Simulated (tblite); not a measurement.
Compound: C₄H₄N₂O (charge -1 and doublet state).
Geometry (GFN2-xTB, Å), atoms numbered from 1 in this order:
```
atom  x, y, z in Å
O1     2.747    0.602    0.312
C2     1.973   -0.341   -0.061
C3     0.581   -0.273   -0.084
N4    -0.299   -1.233   -0.466
C5    -1.522   -0.685   -0.305
C6    -1.461    0.596    0.167
N7    -0.114    0.869    0.311
H8     2.403   -1.304   -0.400
H9    -2.411   -1.249   -0.543
H10   -2.223    1.315    0.405
H11    0.333    1.705    0.637
```

Calculated harmonic vibrations of the isolated species, GFN2-xTB (tblite), most abundant isotopes, no scaling. The method is semi-empirical: single wavenumbers can be off by several per cent or more. One conformer, not necessarily the lowest. Open shells enter through the occupations alone, without spin polarisation, and single modes of such species can be off by tens of per cent.

Harmonic wavenumbers (cm⁻¹): 84.0, 177.2, 229.1, 309.9, 512.1, 543.8, 596.5, 632.3, 726.0, 736.3, 821.7, 869.1, 935.3, 1040.6, 1114.9, 1129.2, 1263.6, 1287.3, 1311.8, 1363.8, 1376.5, 1498.4, 1628.8, 2710.8, 3055.7, 3095.9, 3511.5.

A = 8108, B = 2134, C = 1689 MHz; mass 96.032 u (most abundant isotopes); point group Cs, symmetry number 1; spin multiplicity 2.

Problem. What is the zero-point energy?

Solution. Half the sum of the wavenumbers: 16281 cm⁻¹ = 194.77 kJ/mol.

Problem. Give the ideal-gas entropy at 298.15 K and 1 bar in the rigid-rotor, harmonic-oscillator model (classical rotation).

Solution. Translation 165.78, rotation 112.13, vibration 53.52, spin (R ln 2) 5.76: S = 337.2 J/(mol K).

Problem. And Cp and H(298.15 K) − H(0)?

Solution. Cp = 102.28 J/(mol K), of which vibrations give 69.02 (their classical limit is 27 R = 224.5); H(298.15 K) − H(0) = 19.16 kJ/mol without the zero-point energy, 9.24 from vibrations.

Problem. What must be added to the electronic energy to get the Gibbs energy at 298.15 K and 1 bar?

Solution. ZPE + [H(298.15 K) − H(0)] − T·S = 194.77 + 19.16 − 100.54 = 113.39 kJ/mol.

Problem. How do the functions run with temperature in this model?

Solution. 
```
T (K)  S (J/(mol K))  Cp (J/(mol K))  H − H(0) (kJ/mol)  G − H(0) (kJ/mol)  ln q(vib)
  100          259.1            51.9               4.09             -21.81       0.49
  200          302.0            75.7              10.43             -49.98       1.53
  300          337.8           102.8              19.35             -82.00       2.73
  500          401.8           148.8              44.79            -156.12       5.37
  800          481.5           189.2              96.16            -289.08       9.39
 1000          525.6           205.3             135.71            -389.90      11.93
```

q(vib) and H(0) count from the zero-point level.

Problem. Which modes carry the vibrational entropy at 298.15 K?

Solution. 84.0 cm⁻¹: 15.88; 177.2 cm⁻¹: 9.86; 229.1 cm⁻¹: 7.89; 309.9 cm⁻¹: 5.70; 512.1 cm⁻¹: 2.63; 543.8 cm⁻¹: 2.33 J/(mol K); the other 21 give 9.22 together.

Problem. Blend soft modes into free rotors: weight 1/[1 + (100 cm⁻¹/ν̃)⁴] for the oscillator and the rest for a rotor with moment μB/(μ + B), μ = h/(8π²ν), B = 10⁻⁴⁴ kg m². What vibrational entropy results?

Solution. 51.40 J/(mol K) in place of 53.52, which changes −T·S at 298.15 K by +0.63 kJ/mol.

Hindered rotation and anharmonicity are outside this model. Other conformers, if any are populated, would add a mixing term that is left out.

The GFN2-xTB harmonic vibrations run behind this (11 atoms in its input) needed 0.18 s on one thread of Arm Neoverse V2. The host was shared with other jobs.
